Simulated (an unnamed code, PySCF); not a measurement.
C3H5O3 (SMILES [OH+]=C1OCCO1), charge +1, singlet, geometry from GFN2-xTB. Base run: CASSCF(6,5)/STO-3G run with PySCF.

Here is a job for PySCF.
```python
from pyscf import gto, scf, mcscf
import numpy

mol = gto.Mole()
mol.atom = '''
    O     1.957485   -0.266947    0.262411
    C     0.711574   -0.095868    0.094901
    O    -0.117248   -1.014314    0.415084
    C    -1.454509   -0.564324    0.123915
    C    -1.225767    0.849826   -0.449764
    O     0.209534    0.984258   -0.395408
    H     2.544457    0.469558   -0.000328
    H    -2.027077   -0.579096    1.054989
    H    -1.900640   -1.265380   -0.586323
    H    -1.538101    0.963251   -1.490760
    H    -1.664603    1.649892    0.151407
'''
mol.basis = 'sto-3g'
mol.charge = 1
mol.spin = 0
mol.verbose = 4
mol.build()

mf = scf.RHF(mol)
mf.kernel()
mc = mcscf.CASSCF(mf, 5, 6)
mc.fix_spin_(ss=0.0)
mc.kernel()
occ = numpy.linalg.eigvalsh(mc.fcisolver.make_rdm1(mc.ci, mc.ncas, mc.nelecas))[::-1]
ss = mc.fcisolver.spin_square(mc.ci, mc.ncas, mc.nelecas)[0]
print('natural occupations', occ.round(4), ' <S^2>', round(ss, 4))
```

Programs used: unnamed code, PySCF; a row that names a program was run with it.

The base run was repeated with changes; each row names its change, and settings that it needs were set with it.

```tsv
change	ΔE vs base (kcal/mol)	natural occupations	<S^2> of the state
base	0.000	1.99 1.98 1.98 0.04 0.02	0.00
code = unnamed; correction = SC-NEVPT2, all electrons	___	-	-
start = MP2 natural orbitals	-4.97	1.99 1.98 1.97 0.04 0.02	0.00
active space = 6 electrons, 8 orbitals	___	___	0.00
orbitals = fixed (CASCI)	19.52	2.00 2.00 1.99 0.02 0.00	0.00
fix_spin_ = off	0.000	1.99 1.98 1.98 0.04 0.02	0.00
conv_tol = 1e-5	0.000	1.99 1.98 1.98 0.03 0.02	0.00
active space = 2 electrons, 2 orbitals	19.71	1.98 0.02	0.00
state_average = 2 states	3.57	-	-
orbitals = fixed (CASCI); correction = SC-NEVPT2	___	2.00 2.00 1.99 0.02 0.00	0.00
active space = 6 electrons, 4 orbitals	12.29	1.99 1.99 1.99 0.03	0.00
```

Q: Some entries are withheld; supply them.

A: 
- code = unnamed; correction = SC-NEVPT2, all electrons, ΔE vs base (kcal/mol): -159.1
- active space = 6 electrons, 8 orbitals, ΔE vs base (kcal/mol): -11.47
- active space = 6 electrons, 8 orbitals, natural occupations: 1.99 1.98 1.97 0.03 0.02 0.01 0.00 0.00
- orbitals = fixed (CASCI); correction = SC-NEVPT2, ΔE vs base (kcal/mol): -155.6

Active orbitals are taken around the Fermi level unless the row says otherwise; CASSCF can end in different local minima, and two programs can end on different orbitals. State-averaged rows give the lowest state.

The unnamed code warned in this series: other orbitals give a lower active-space energy.
